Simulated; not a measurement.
A nudged elastic band was laid between two geometries of CH6BN + H2S (12 atoms, charge 0, multiplicity 1).

Computed with RKS B3LYP-D4/6-31G*.

| Property | Result |
| --- | --- |
| movable images | 9 |
| climbing image | yes |
| spring | 5.0 eV/Å² |
| optimiser | quadratic models (default) |
| start path | through a guess of the saddle point |
| force threshold | 0.05 eV/Å |
| iteration limit | 60 |
| end points | relaxed |

First end point:

```xyz
12
Properties=species:S:1:pos:R:3
B 0.080 -0.352 -0.224
H 0.127 -0.627 0.949
N 1.292 -0.381 -0.918
H 2.174 -0.628 -0.491
H 1.366 -0.183 -1.907
C -1.283 0.025 -0.918
H -2.025 -0.773 -0.775
H -1.713 0.921 -0.452
H -1.200 0.216 -1.996
S -0.323 2.627 2.235
H 0.919 2.910 1.790
H -0.186 1.310 1.969
```

Last end point:

```xyz
12
Properties=species:S:1:pos:R:3
B 0.005 0.803 -0.480
H -0.030 -0.831 2.919
N 1.214 0.130 -0.704
H 1.246 -0.745 -1.210
H 2.121 0.446 -0.390
C -1.369 0.240 -1.021
H -1.277 -0.776 -1.425
H -2.136 0.219 -0.238
H -1.762 0.880 -1.823
S -0.050 2.394 0.456
H 1.272 2.540 0.702
H -0.003 -0.234 2.476
```

Q: What changes between the two ends?

A: Bonds broken: B1–H2, S10–H12. Bonds formed: B1–S10, H2–H12. CH6BN + H2S becomes CH6BNS + H2.

Q: What energy profile does the band end with?

A: The forces met the threshold. The highest image is number 5 of 0 to 10, 1.69 eV above the first end and 2.16 eV above the last; the last end lies 0.47 eV below the first. A structure lower than the first end lies on the path between it and the top, so the climb from that side starts below the end, which may itself be a saddle point or a shallow side well. Neighbouring images differ by up to 1.3 eV, so the band resolves the path poorly. A vibrational analysis at the climbing image gives one clearly imaginary mode, 929i cm⁻¹: a first-order saddle point. The orbitals stay closed-shell, which can raise the energy where a bond breaks towards radicals; this wasn't checked here.

```json
{"image": "0", "path coordinate (Å)": "0.00", "energy (eV)": "0.00", "B1–H2 (Å)": "1.21", "S10–H12 (Å)": "1.35", "B1–S10 (Å)": "3.88"}
{"image": "1", "path coordinate (Å)": "1.01", "energy (eV)": "-0.02", "B1–H2 (Å)": "1.20", "S10–H12 (Å)": "1.35", "B1–S10 (Å)": "3.74"}
{"image": "2", "path coordinate (Å)": "2.03", "energy (eV)": "-0.04", "B1–H2 (Å)": "1.20", "S10–H12 (Å)": "1.35", "B1–S10 (Å)": "3.70"}
{"image": "3", "path coordinate (Å)": "3.04", "energy (eV)": "-0.01", "B1–H2 (Å)": "1.21", "S10–H12 (Å)": "1.35", "B1–S10 (Å)": "3.53"}
{"image": "4", "path coordinate (Å)": "4.05", "energy (eV)": "0.43", "B1–H2 (Å)": "1.21", "S10–H12 (Å)": "1.36", "B1–S10 (Å)": "2.86"}
{"image": "5", "path coordinate (Å)": "5.06", "energy (eV)": "1.69", "B1–H2 (Å)": "1.32", "S10–H12 (Å)": "1.67", "B1–S10 (Å)": "2.13"}
{"image": "6", "path coordinate (Å)": "5.79", "energy (eV)": "0.84", "B1–H2 (Å)": "1.89", "S10–H12 (Å)": "2.25", "B1–S10 (Å)": "1.90"}
{"image": "7", "path coordinate (Å)": "6.52", "energy (eV)": "0.00", "B1–H2 (Å)": "2.37", "S10–H12 (Å)": "2.63", "B1–S10 (Å)": "1.86"}
{"image": "8", "path coordinate (Å)": "7.25", "energy (eV)": "-0.39", "B1–H2 (Å)": "2.83", "S10–H12 (Å)": "2.97", "B1–S10 (Å)": "1.85"}
{"image": "9", "path coordinate (Å)": "7.97", "energy (eV)": "-0.46", "B1–H2 (Å)": "3.42", "S10–H12 (Å)": "3.24", "B1–S10 (Å)": "1.85"}
{"image": "10", "path coordinate (Å)": "8.70", "energy (eV)": "-0.47", "B1–H2 (Å)": "3.77", "S10–H12 (Å)": "3.31", "B1–S10 (Å)": "1.85"}
```

Q: What is the geometry of the highest image?

A: 
```xyz
12
Properties=species:S:1:pos:R:3
B 0.010 0.291 0.083
H -0.175 -0.334 1.231
N 1.398 0.014 -0.313
H 1.605 -0.978 -0.396
H 1.645 0.458 -1.194
C -1.330 0.133 -0.761
H -1.467 -0.911 -1.074
H -2.235 0.434 -0.218
H -1.277 0.744 -1.672
S -0.051 2.256 0.900
H 1.258 2.279 1.232
H -0.150 0.679 1.445
```

The run took 5.4 min on 2 threads of Arm Neoverse V1, with other jobs on the host, peak memory 0.17 GiB.
